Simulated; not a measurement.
Correlation energies from several functionals, in hartree. Species: Cn [Rn] 5f14 6d10 7s2; Re+ [Xe] 4f14 5d5 6s1. Calculated with a radial shooting solver on a logarithmic mesh with Libxc functionals: non-relativistic Kohn-Sham, PBE, spin-polarised, spherical densities, point nucleus. Every spin shell is full or empty, so the densities are truly spherical. Functionals are evaluated on that one density, not self-consistently.

PW92: Cn -12.205; Re+ -7.6098
VWN5: Cn -12.251; Re+ -7.6421
PZ: Cn -12.223; Re+ -7.6090
Wigner: Cn -6.0869; Re+ -3.8553
Chachiyo: Cn -12.085; Re+ -7.5215
LYP: Cn -6.2578; Re+ -3.9433
P86: Cn -8.2945; Re+ -4.9944
PW91: Cn -7.9250; Re+ -4.7758
AM05: Cn -11.581; Re+ -7.1665
OP (B88): Cn -6.1745; Re+ -3.8562
SCAN: Cn -7.4755; Re+ -4.4949
B95: Cn -9.2860; Re+ -5.5020

Cost: of two timed runs behind this, the shorter needed 0.71 s of wall time and the longer 0.77 s, on one thread of Intel Xeon Platinum 8259CL. The hosts were shared, so the times are rough.
